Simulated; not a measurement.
The numbers below are computed, except where a source is named.
Task: These are the eigenvalues of the occupied orbitals of an atom or ion with whole-number occupations (eV). Level of theory: non-relativistic Kohn-Sham, TPSS, spin-polarised, spherical densities, point nucleus; meta-GGA in the generalised Kohn-Sham scheme (a radial shooting solver on a logarithmic mesh with Libxc functionals).

orbital  eigenvalue
1s down   -105143.1
1s up     -105143.1
2s up     -18346.42
2s down   -18346.40
2p up     -17759.79
2p down   -17759.78
3s up     -4687.753
3s down   -4687.116
3p up     -4400.344
3p down   -4399.765
3d up     -3865.322
3d down   -3864.899
4s up     -1228.044
4s down   -1227.891
4p up     -1094.256
4p down   -1094.067
4d up     -845.2969
4d down   -845.0116
4f up     -500.4022
4f down   -499.8688
5s up     -301.7487
5s down   -299.5642
5p up     -249.3145
5p down   -246.9216
5d up     -157.3202
5d down   -154.5382
6s up      -74.8968
6s down    -73.1111
6p up      -59.1700
6p down    -57.7231
5f up      -51.7106

Which element is it, and in what charge state? The configuration may be excited. Open shells, if any, are filled with parallel spins first.

Result: Z = 94, plutonium, charge +4: Pu4+ in [Rn] 5f4. The list shows which subshells hold electrons but not how many an open one holds; the 1s level, -3863.9 hartree, gives Z - s = 87.9 by -(Z - s)^2/2, which with screening narrows Z to a few neighbours, and the depths of the outer levels then fix element, charge and occupations together.

Time and hardware: the run behind this took 0.35 s of wall time on one thread (processor not recorded).
